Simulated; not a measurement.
Hs10+, configuration [Rn] 5f12.

Method: Dirac Kohn-Sham, PBE, spin-unpolarised, spherical densities, finite nucleus; open shells are shared between the two j in proportion to 2j + 1; Fermi nuclear charge, rms radius 5.97 fm (estimated from 0.836 A^(1/3) + 0.57 fm); computed with a radial shooting solver on a logarithmic mesh with Libxc functionals.

Energy parts (eV):
| part | energy |
|---|---|
| total | -1165595.73 |
| kinetic | 1600613.39 |
| electron-nucleus | -3153784.21 |
| Hartree | 405169.69 |
| exchange-correlation | -17594.61 |

Orbitals (lengths in bohr, moments of r in powers of bohr; r(90%) holds 90 % of the orbital's charge):
orbital     occ.  eigenvalue (eV)  r(90%)
1s1/2          2        -173634.5  0.0199
2s1/2          2        -34784.77  0.0695
2p1/2          2        -33835.75  0.0589
2p3/2          4        -25004.11  0.0759
3s1/2          2        -9336.094   0.169
3p1/2          2        -8877.359   0.161
3p3/2          4        -6760.094   0.192
3d3/2          4        -6040.380   0.171
3d5/2          6        -5662.092   0.179
4s1/2          2        -2720.506   0.351
4p1/2          2        -2499.079   0.349
4p3/2          4        -1904.672   0.407
4d3/2          4        -1558.681   0.405
4d5/2          6        -1458.976   0.420
4f5/2          6        -1004.010   0.405
4f7/2          8        -975.1239   0.412
5s1/2          2        -793.0232   0.686
5p1/2          2        -696.2484   0.705
5p3/2          4        -530.4525   0.821
5d3/2          4        -388.7331   0.890
5d5/2          6        -364.4986   0.926
6s1/2          2        -252.0693    1.38
6p1/2          2        -217.3552    1.48
5f5/2    5.14286        -199.0500    1.13
5f7/2    6.85714        -194.1317    1.16
6p3/2          4        -180.0605    1.71

The highest occupied level is 6p3/2 at -180.06 eV. The density falls to 0.001 e/bohr^3 at r = 2.48 bohr.

Cost: the run behind this needed 0.13 s (wall time) on one thread (processor not recorded).
